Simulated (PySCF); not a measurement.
# Static response to an electric field

Species: C6H9N.
Geometry (GFN2-xTB, Å), atoms numbered from 1 in this order:
```
atom  x, y, z in Å
C1     2.2777    1.5375   -0.2537
C2     1.6169    0.5447   -0.3608
C3     0.7741   -0.6457   -0.3744
C4    -0.5123   -0.4066   -1.1793
C5    -1.4879    0.1912   -0.1532
C6    -0.8273   -0.0524    1.2149
N7     0.2494   -0.9902    0.9402
H8     2.8723    2.4006   -0.1986
H9     1.3565   -1.4890   -0.7644
H10   -0.3409    0.2554   -2.0264
H11   -0.8843   -1.3615   -1.5479
H12   -2.4596   -0.2955   -0.2130
H13   -1.6311    1.2577   -0.3221
H14   -0.4616    0.8993    1.6306
H15   -1.5143   -0.4994    1.9375
H16    0.9647   -0.9781    1.6592
```

Level: wB97X-D/def2-SVPD (PySCF), static field, nuclei fixed, core orbitals frozen in the response. The polarisability tensor in these axes (au):

```
x   78.60  9.73 -1.45
y    9.73 73.72  0.17
z   -1.45  0.17 67.58
```

Task: Diagonalise the tensor; give its mean and Δα, where Δα² is half the sum of the squared differences of the eigenvalues.

Result: Principal values 65.59, 68.07 and 86.25 au; mean 73.30 au = 10.86 Å³ = 12.09 × 10⁻⁴⁰ C²·m²/J; Δα = 19.54 au (27 % of the mean).

Task: What is the dipole moment, and where does it point?

Result: (-0.14, 0.59, 0.10) D, 0.62 D in size, pointing from the negative to the positive side. Measured along this direction, the outermost atoms are H9 at the negative end and H8 and H13 at the positive end.

Task: Traceless (Buckingham) quadrupole moment about the centre of nuclear charge: eigenvalues?

Result: -2.24, -1.18, 3.41 D·Å. The values depend on the origin, since the dipole doesn't vanish. The electronic extent ⟨r²⟩ about the same centre is 711 bohr², a root-mean-square distance of 1.96 Å for the 52 electrons.

Task: Rayleigh depolarisation ratio (linearly polarised light, static tensor)?

Result: ρ = 3Δα²/(45ᾱ² + 4Δα²) = 1144.9/(241782 + 1526.6) = 0.00471.

Task: Give the principal axes and the span of the nuclei along them.

Result: Largest value along (0.79, 0.61, -0.06), where the nuclei span 5.86 Å; middle along (-0.25, 0.40, 0.88), 3.60 Å; least along (-0.56, 0.68, -0.47), 3.91 Å. The strongest response lies along the longest span, while the other two are in reverse order.

Task: Estimate the molar refractivity from the static electronic polarisability.

Result: Lorentz–Lorenz: R = (4π/3)N_A α = 2.5225 cm³/(mol·Å³) × 10.86 Å³ = 27.4 cm³/mol, in the limit of long wavelengths.

Task: How large is μ²/3kT at 500 K beside α?

Result: In Gaussian units μ²/3kT = 1.83 Å³ against 10.86 Å³, a ratio of 0.17; the Debye molar polarisation (4π/3)N_A(α + μ²/3kT) is 32.0 cm³/mol, leaving out the vibrational part.

One conformer (not necessarily the lowest) at the GFN2-xTB geometry, without solvent, vibrations or thermal averaging. GFN2-xTB frequencies show an imaginary mode (44i cm⁻¹), so this geometry is no minimum at that level.

The run behind these numbers computed excited states as well. Hardware: one thread, Arm Neoverse V1, shared host. Cost: 36 s.
